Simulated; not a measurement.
Species: the radon ion Rn+. Configuration: [Hg] 6p5.

All-electron calculation, Dirac Kohn-Sham, Slater X-alpha with alpha = 1.023, spin-unpolarised, spherical densities, point nucleus; open shells are shared between the two j in proportion to 2j + 1. Program: a radial shooting solver on a logarithmic mesh with Libxc functionals.

Energy parts (eV):
part                   energy
total              -648058.26
kinetic             769368.33
electron-nucleus  -1647485.95
Hartree             247022.95
exchange            -16963.59

Orbitals (lengths in bohr, moments of r in powers of bohr; <r^-3> diverges for s and p1/2):
orbital     occ.  eigenvalue (eV)  <r^-3>      <r^2>
1s1/2          2        -98901.55       -  0.0003139
2s1/2          2        -18079.25       -   0.004666
2p1/2          2        -17420.32       -   0.003252
2p3/2          4        -14638.56   27960   0.004421
3s1/2          2        -4466.437       -    0.03010
3p1/2          2        -4163.331       -    0.02718
3p3/2          4        -3531.613    6767    0.03337
3d3/2          4        -3035.488    1200    0.02521
3d5/2          6        -2902.521   956.3    0.02687
4s1/2          2        -1085.952       -     0.1416
4p1/2          2        -950.9316       -     0.1423
4p3/2          4        -791.0199    1726     0.1713
4d3/2          4        -571.0409   282.7     0.1737
4d5/2          6        -540.9779   219.8     0.1833
4f5/2          6        -252.1348   51.78     0.1862
4f7/2          8        -244.7271   48.83     0.1914
5s1/2          2        -222.5834       -     0.6456
5p1/2          2        -172.9079       -     0.7171
5p3/2          4        -138.7274   365.6     0.8717
5d3/2          4         -66.6689   45.76      1.204
5d5/2          6         -61.9007   34.95      1.282
6s1/2          2         -35.1259       -      3.534
6p1/2    1.66667         -22.5783       -      4.694
6p3/2    3.33333         -17.9826   47.55      5.923

The highest occupied level is 6p3/2 at -17.983 eV. The density falls to 0.001 e/bohr^3 at r = 4.08 bohr.

Time and hardware: the calculation behind this needed 0.23 s of wall time on one thread (processor not recorded).
